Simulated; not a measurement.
Reactions of CH₉B₂NSi (`BCB(N)[SiH3]`).

Computed with an electronic-structure code on PBE0-D4/def2-TZVP structures; ΔE is electronic, products minus reactants. CBS: MP2 limit from def2 TZ/QZ plus the TZ coupled-cluster correction, frozen cores. This one scheme is used for every species, atoms too. No spin–orbit coupling; open shells (•) take unrestricted orbitals. Spin–orbit coupling would lower the free atoms: a little for B, C, Si. For Ge outer-core shells are correlated without core-valence functions, so the limit isn't a true one: a few kJ/mol of doubt a bond, and 10 to 20 or more in all where bonds break to atoms. Scalar relativity is left out up to krypton. Each species was taken in one conformer, which may not be the lowest.

Question: Order these by ΔE at CCSD(T)/CBS, lowest first. (Best estimate.)
A. `BCB(N)[SiH3]` + GeH₄ → `N[B]([SiH3])[GeH3]` + `BC`
B. `BCB(N)[SiH3]` + CH₃OH → `COB(N)[SiH3]` + `BC`
C. `BCB(N)[SiH3]` + `OCF` → `BOCF` + `CB(N)[SiH3]`
D. `BCB(N)[SiH3]` + `OC(F)Cl` → `BOC(F)Cl` + `CB(N)[SiH3]`
E. `BCB(N)[SiH3]` → 2 B• + C• + 9 H• + N• + Si•
F. `BCB(N)[SiH3]` + H₂ → `BCBN` + SiH₄

Answer: C (-118.7 kJ/mol), D (-109.0 kJ/mol), B (-97.2 kJ/mol), F (-36.8 kJ/mol), A (+12.2 kJ/mol), E (+4953.4 kJ/mol).

Largest T1 diagnostic: 0.014, for B•.

Wall times of runs on species here (2 to 14 atoms): PBE0-D4/def2-TZVP relaxation (14 runs), 0.15 to 85 s each; PBE0-D4/def2-TZVP vibrational analysis (12 runs), 0.15 s to 3.9 min each. They ran on 2 to 4 threads of various Arm Neoverse and Intel Xeon processors (where recorded). Some hosts were shared, so the times are rough. The program was a development build.
